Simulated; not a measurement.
Reactions of C$_{3}$H$_{6}$BN, SMILES `CB1N=C1C`.

Program: an electronic-structure code. Geometries: PBE0-D4/def2-TZVP. ΔE: electronic, gas phase. CCSD(T)/CBS adds triple-zeta CCSD(T) − MP2 to the extrapolated MP2 energy (def2 sets, frozen cores). This one scheme is used for every species. DFT in def2-TZVPP. B3LYP here is the variant with VWN-RPA as its local correlation; programs differ in this. def2 core potentials past Kr. For Br, Ge, K, Sn outer-core shells are correlated without core-valence functions, which leaves a few kJ/mol of doubt a bond. Scalar relativity is left out up to krypton. Each species was taken in one conformer, which may not be the lowest.

| reaction | B3LYP-D4 (kcal/mol) | B2PLYP (kcal/mol) | ωB97X-V (kcal/mol) | CCSD(T)/CBS(def2) (kcal/mol) |
| --- | --- | --- | --- | --- |
| `CB1N=C1C` + `[SH][K]` → `C[S][K]` + `CB1C=N1` | 18.3 | 18.3 | 18.3 | 18.1 |
| `CB1N=C1C` + `[OH][Ge]([OH])([F])[Cl]` → `CC1=NB1` + `C[O][Ge]([OH])([F])[Cl]` | 24.1 | 24.9 | 24.1 | 25.2 |
| `CB1N=C1C` + `[OH][Sn][Br]` → `C[O][Sn][Br]` + `CC1=NB1` | 21.2 | 22.3 | 21.7 | 22.8 |
| `CB1N=C1C` + `O[Si]O` → `CO[Si]O` + `CC1=NB1` | 24.2 | 24.9 | 24.3 | 25.8 |
| `CB1N=C1C` + `CC#CC` → `CC#CCC` + `CB1C=N1` | 9.6 | 9.2 | 8.9 | 8.3 |

Largest T1 diagnostic: 0.015, for `C[O][Sn][Br]`.

Wall-clock times of runs on species here (3 to 13 atoms): PBE0-D4/def2-TZVPP single point (13 runs), 0.6 to 7.5 s each; PBE0-D4/def2-TZVP vibrational analysis (11 runs), 9.5 s to 2.7 min each. They ran on 2 to 4 threads of various AMD EPYC, Arm Neoverse and Intel Xeon processors (where recorded). Some hosts were shared with other jobs. The program was a development build.
